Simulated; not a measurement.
Consider the isomerisation: `C[CH]1[SiH2][GeH2]1` → `C=[C]([SiH3])[GeH3]`.

Gas-phase electronic energies from the program, PBE0-D4/def2-TZVP geometries. CCSD(T)/CBS adds triple-zeta CCSD(T) − MP2 to the extrapolated MP2 energy (def2 sets, frozen cores). DFT in def2-TZVPP. B3LYP here is the variant with VWN-RPA as its local correlation; programs differ in this. For Ge outer-core shells are correlated without core-valence functions, which leaves a few kJ/mol of doubt a bond. Scalar relativity is left out up to krypton.

`C[CH]1[SiH2][GeH2]1`:

Cartesian coordinates in Å:
```
C -0.281 1.323 0.866
C 0.143 0.480 -0.318
Si 1.249 -1.037 -0.112
Ge -0.926 -1.140 -0.850
H -1.148 1.946 0.627
H 0.527 1.985 1.193
H -0.555 0.704 1.724
H 0.399 1.068 -1.200
H 1.550 -1.428 1.287
H 2.419 -1.184 -1.012
H -2.056 -1.495 0.120
H -1.321 -1.221 -2.325
```

`C=[C]([SiH3])[GeH3]`:

Cartesian coordinates in Å:
```
C 1.076 -1.212 0.370
C 0.192 -0.258 0.071
Si -1.590 -0.696 -0.250
Ge 0.792 1.594 -0.024
H 2.126 -1.000 0.564
H 0.792 -2.262 0.436
H -1.987 -0.276 -1.621
H -2.478 0.014 0.711
H -1.778 -2.165 -0.107
H 2.297 1.637 0.288
H 0.024 2.457 0.992
H 0.534 2.167 -1.429
```

```tsv
level	ΔE (kJ/mol)
B3LYP	-25.1
CCSD/def2-TZVPP	-26.1
```

**Question.** What does CCSD(T)/CBS give? (Best estimate.)

**Answer.** Computed: -16.5 kJ/mol. The listed levels differ from it by -8.6, -9.6 kJ/mol.

Largest T1 diagnostic among the species: 0.012.

In def2-TZVPP, CCSD(T) changes the Hartree–Fock value by +36.6 kJ/mol (the triples alone add +2.8 kJ/mol) and MP2 changes it by +44.4 kJ/mol.

CCSD(T)/CBS has its own doubt, a few kJ/mol and more with outer-core shells, so smaller differences from it don't rank the levels.

Wall times of runs on species here (12 atoms): PBE0-D4/def2-TZVPP single point (2 runs), 2.3 to 3.7 s each; PBE0-D4/def2-TZVP relaxation (2 runs), 18 to 93 s each; CCSD(T)/def2-TZVPP single point (2 runs), 52 s to 3.4 min each. They ran on 4 threads of Arm Neoverse V2 or Intel Xeon 6975P-C. The hosts were shared, and the program was a development build.
